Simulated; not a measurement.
# Reading a saddle point

A first-order saddle point of CH9NOSi, singlet, PBE0-D4/def2-TZVP, with one imaginary mode of 996i cm⁻¹:

| atom | x (Å) | y (Å) | z (Å) |
| --- | --- | --- | --- |
| Si1 | -0.6226 | 0.0707 | 0.2238 |
| N2 | 0.4671 | -1.3844 | 0.7280 |
| H3 | -1.9283 | -0.3023 | -0.3920 |
| H4 | -1.1156 | 0.3302 | 1.6425 |
| C5 | 0.2234 | 1.6994 | -0.1258 |
| H6 | 0.5957 | -1.4637 | -0.4628 |
| O7 | 0.2546 | -0.7185 | -1.4583 |
| H8 | -0.0317 | -2.1223 | 1.2087 |
| H9 | 1.2813 | -1.1347 | 1.2759 |
| H10 | 1.2263 | 1.6896 | 0.3150 |
| H11 | -0.3259 | 2.5169 | 0.3466 |
| H12 | 0.3350 | 1.8825 | -1.1934 |
| H13 | -0.3592 | -1.0636 | -2.1084 |

Program: an electronic-structure code. Basis: def2-TZVPP and def2-QZVPP. Cores are frozen in the correlated methods. Extrapolation: Hartree–Fock as exp(−7.88 √X), correlation as X^−2.97.

Problem. Which contacts change along the imaginary mode, and what lies on either side? (A judgement: the text doesn't fix the answer.)

Solution. Computed: The step is CH₇NSi ([CH3][SiH2][NH2]) + H₂O → CH₆OSi ([CH3][SiH2][OH]) + NH₃, with the molecules in contact on both sides. Shortening one way: Si1–O7, N2–H6; lengthening the same way: Si1–N2, H6–O7.
```csv
pair,one side (Å),saddle (Å),other side (Å)
Si1–O7,3.62,2.05,1.66
N2–H6,1.98,1.20,1.02
Si1–N2,1.75,1.89,3.80
H6–O7,0.97,1.29,2.22
```

Problem. Which side is lower, and how far does the saddle lie above each? (To be estimated.)

Solution. By the calculation: The side with Si1–O7, N2–H6 short is lower by 0.346 eV; the saddle lies 1.585 eV above it and 1.240 eV above the other (CCSD(T) at an estimated basis limit (MP2 extrapolated from triple and quadruple zeta, plus CCSD(T) − MP2 in triple zeta); electronic energies).

T1 diagnostic: at most 0.011.

The step is the kind of ligand exchange by which a precursor binds to a hydroxyl group, or is hydrolysed, in atomic layer deposition of oxides.

Labels in which every atom is bracketed show which atoms are joined, not bond orders.

For scale, one of the runs: CCSD(T)/def2-TZVPP, 261 basis functions, launched by `dft run in.yaml --threads 4 --pin off --events-out ev --progress --plain --max-ram 9574MiB`. Time: 2.8 min of wall clock on 4 CPU threads of an Arm Neoverse V1; the host was shared. Peak host memory: 6.3 GiB.
